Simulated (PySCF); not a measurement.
Ranking problems on computed properties.

Each SMILES stands for a single optimised conformer of the isolated species, non-relativistic unless stated; the electronic structure was computed with PySCF and density fitting.

The conformers computed, where there is a choice (atom-mapped SMILES and torsion angles):
- `[CH2:1]=[C:2]1[CH:3]=[CH:4][C@@H:5]([CH2:6][F:7])[C:8]1=[CH2:9]`: C4–C5–C6–F7 -171°
- `[CH:1]#[C:2][c:3]1[n:4][n:5]([CH2:6][CH3:7])[cH:8][p:9]1`: N4–N5–C6–C7 87°
- `[O:1]=[C:2]([Cl:3])[c:4]1[cH:5][cH:6][c:7]([Cl:8])[s:9]1`: O1–C2–C4–C5 180°
- `[CH3:1][P:2]([SiH3:3])[C:4]([F:5])=[C:6]([F:7])[F:8]`: C1–P2–C4–F5 -28°
- `[CH:1]#[C:2][C@@:3]([CH3:4])([CH2:5][SiH3:6])[NH:7][SiH3:8]`: C2–C3–C5–Si6 70°, C2–C3–N7–Si8 32°

The conformers of `CN[C@H]1[SiH2]C=CC[SiH2]1` and `C=C[PH+]1CCSCC1` aren't listed.

**Question.** Rank by smallest rotational constant, highest first (GFN2-xTB).
A. `C=C1C=C[C@@H](CF)C1=C`
B. `C#CC1=NN(CC)C=P1`
C. `O=C(Cl)C1=CC=C(Cl)S1`
D. `CP([SiH3])C(F)=C(F)F`

**Answer.** A (0.960 GHz), D (0.815 GHz), B (0.750 GHz), C (0.435 GHz).

**Question.** By how much do the two ends of that ranking differ?

**Answer.** By 0.525 GHz, between `C=C1C=C[C@@H](CF)C1=C` and `O=C(Cl)c1ccc(Cl)s1`.

**Question.** Rank by HOMO energy, highest first (PBE0/pcSseg-1 at GFN2-xTB geometries).
A. `CN[C@H]1[SiH2]C=CC[SiH2]1`
B. `N([SiH3])[C@](C)(C[SiH3])C#C`
C. `[C@H]1(C=CC(=C)C1=C)CF`
D. `C([PH+]1CCSCC1)=C`

**Answer.** A (-6.03 eV), C (-6.36 eV), B (-6.92 eV), D (-10.54 eV).

**Question.** By how much do the two ends of that ranking differ?

**Answer.** By 4.51 eV, between `CN[C@H]1[SiH2]C=CC[SiH2]1` and `C=C[PH+]1CCSCC1`.

Cost: 7 timed runs behind this (inputs of 11 to 21 atoms) needed 47 s to 2.1 min of wall time each (median 76 s), on one thread of various Arm Neoverse and Intel Xeon processors (where recorded). Some hosts were shared with other jobs, which can slow a run.
